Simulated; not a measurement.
**Molecular dynamics of Cl3GeH**

input.yaml

```yaml
crystal:
  periodic: [false, false, false]
  atoms:
    - { symbol: Ge, position_ang: [0.009167, 0.0, -0.002756] }
    - { symbol: Cl, position_ang: [-0.021625, 0.0, 2.172108] }
    - { symbol: H, position_ang: [1.465839, 0.0, -0.517526] }
    - { symbol: Cl, position_ang: [-1.041491, 1.766948, -0.713313] }
    - { symbol: Cl, position_ang: [-1.041491, -1.766948, -0.713313] }
basis:
  gaussian: { orbitals: def2-SVP }
hamiltonian:
  xc: blyp
  dispersion: d4
md:
  timestep: 0.5
  n_steps: 500
  ensemble: nve_milne
  temperature: 500.0
  initial_velocities: maxwell_boltzmann
  seed: 558234
```

Command:

```bash
$ dft run input.yaml --threads 2 --pin off --max-ram 3072MiB --backend cpu --events-out ev --progress --plain --runs-dir out
```

It starts from a relaxed structure.

Output, in part (step lines, the closing report, with atoms numbered from 0):

```
md step     0: t =     0.00 fs  T =   500.0 K  F+E_penalty+E_count = -94088.29610443 eV  E_kin = 0.193890 eV  conserved = -94088.10221443 eV  (25 SCF iters)
[... lines left out ...]
Total energy: -94088.25980048 eV, -3457.6797723545 hartree
Atom 0 at     0.018132    -0.001945    -0.017727 Å, force    -0.452060     0.232730     0.470079 eV/Å
Atom 1 at    -0.031838    -0.010373     2.204254 Å, force     0.133306     0.022555    -0.689045 eV/Å
Atom 2 at     1.412835     0.003735    -0.650126 Å, force     0.296945    -0.002112     0.118170 eV/Å
Atom 3 at    -1.046803     1.778735    -0.721649 Å, force     0.085535    -0.166395     0.112665 eV/Å
Atom 4 at    -1.042827    -1.764483    -0.702679 Å, force    -0.063726    -0.086778    -0.011870 eV/Å
Dipole moment:     0.294931    -0.016536    -0.116487 e Å
```

The steps, from the saved trajectory:

```json
{"time (fs)": "0", "T (K)": "500", "potential energy less start (eV)": "0.000", "conserved less start (meV/atom)": "0.00"}
{"time (fs)": "8", "T (K)": "329", "potential energy less start (eV)": "0.066", "conserved less start (meV/atom)": "0.00"}
{"time (fs)": "16", "T (K)": "266", "potential energy less start (eV)": "0.091", "conserved less start (meV/atom)": "0.00"}
{"time (fs)": "24", "T (K)": "368", "potential energy less start (eV)": "0.051", "conserved less start (meV/atom)": "0.00"}
{"time (fs)": "32", "T (K)": "278", "potential energy less start (eV)": "0.086", "conserved less start (meV/atom)": "0.00"}
{"time (fs)": "40", "T (K)": "230", "potential energy less start (eV)": "0.105", "conserved less start (meV/atom)": "0.00"}
{"time (fs)": "48", "T (K)": "297", "potential energy less start (eV)": "0.079", "conserved less start (meV/atom)": "0.00"}
{"time (fs)": "56", "T (K)": "158", "potential energy less start (eV)": "0.133", "conserved less start (meV/atom)": "0.00"}
{"time (fs)": "64", "T (K)": "97", "potential energy less start (eV)": "0.156", "conserved less start (meV/atom)": "0.00"}
{"time (fs)": "72", "T (K)": "283", "potential energy less start (eV)": "0.084", "conserved less start (meV/atom)": "0.00"}
{"time (fs)": "80", "T (K)": "290", "potential energy less start (eV)": "0.082", "conserved less start (meV/atom)": "0.00"}
{"time (fs)": "88", "T (K)": "240", "potential energy less start (eV)": "0.101", "conserved less start (meV/atom)": "0.00"}
{"time (fs)": "96", "T (K)": "335", "potential energy less start (eV)": "0.064", "conserved less start (meV/atom)": "0.00"}
{"time (fs)": "104", "T (K)": "337", "potential energy less start (eV)": "0.063", "conserved less start (meV/atom)": "0.00"}
{"time (fs)": "112", "T (K)": "282", "potential energy less start (eV)": "0.085", "conserved less start (meV/atom)": "0.00"}
{"time (fs)": "120", "T (K)": "439", "potential energy less start (eV)": "0.024", "conserved less start (meV/atom)": "0.00"}
{"time (fs)": "128", "T (K)": "392", "potential energy less start (eV)": "0.042", "conserved less start (meV/atom)": "0.00"}
{"time (fs)": "136", "T (K)": "242", "potential energy less start (eV)": "0.100", "conserved less start (meV/atom)": "0.00"}
{"time (fs)": "144", "T (K)": "283", "potential energy less start (eV)": "0.084", "conserved less start (meV/atom)": "0.00"}
{"time (fs)": "152", "T (K)": "292", "potential energy less start (eV)": "0.081", "conserved less start (meV/atom)": "0.00"}
{"time (fs)": "160", "T (K)": "154", "potential energy less start (eV)": "0.134", "conserved less start (meV/atom)": "0.00"}
{"time (fs)": "168", "T (K)": "251", "potential energy less start (eV)": "0.096", "conserved less start (meV/atom)": "0.00"}
{"time (fs)": "176", "T (K)": "212", "potential energy less start (eV)": "0.112", "conserved less start (meV/atom)": "0.00"}
{"time (fs)": "184", "T (K)": "69", "potential energy less start (eV)": "0.167", "conserved less start (meV/atom)": "0.00"}
{"time (fs)": "192", "T (K)": "169", "potential energy less start (eV)": "0.128", "conserved less start (meV/atom)": "0.00"}
{"time (fs)": "200", "T (K)": "273", "potential energy less start (eV)": "0.088", "conserved less start (meV/atom)": "0.00"}
{"time (fs)": "208", "T (K)": "130", "potential energy less start (eV)": "0.143", "conserved less start (meV/atom)": "0.00"}
{"time (fs)": "216", "T (K)": "261", "potential energy less start (eV)": "0.093", "conserved less start (meV/atom)": "0.00"}
{"time (fs)": "224", "T (K)": "312", "potential energy less start (eV)": "0.073", "conserved less start (meV/atom)": "0.00"}
{"time (fs)": "232", "T (K)": "213", "potential energy less start (eV)": "0.111", "conserved less start (meV/atom)": "0.00"}
{"time (fs)": "240", "T (K)": "296", "potential energy less start (eV)": "0.079", "conserved less start (meV/atom)": "0.00"}
{"time (fs)": "248", "T (K)": "396", "potential energy less start (eV)": "0.041", "conserved less start (meV/atom)": "0.00"}
```

All steps were run. The conserved energy stayed within 0.0018 meV per atom of its start (net change 0.0004 meV per atom), so the integration is sound. Over the second half the temperature averaged 0.50 of the 500 K drawn at the start: a run that starts near a minimum puts about half its kinetic energy into the potential. A run of 0.25 ps of so small a system gives no equilibrium averages.

The same pairs are bonded in the first frame and the last. Pairs count as bonded within 1.25 times the sum of covalent radii (0.12 Å more for H–H).

Last frame:

```xyz
5
Properties=species:S:1:pos:R:3
Ge 0.018 -0.002 -0.018
Cl -0.032 -0.010 2.204
H 1.413 0.004 -0.650
Cl -1.047 1.779 -0.722
Cl -1.043 -1.764 -0.703
```

The run took 10 min on 2 threads of Arm Neoverse V1, with other jobs on the host, peak memory 0.13 GiB.
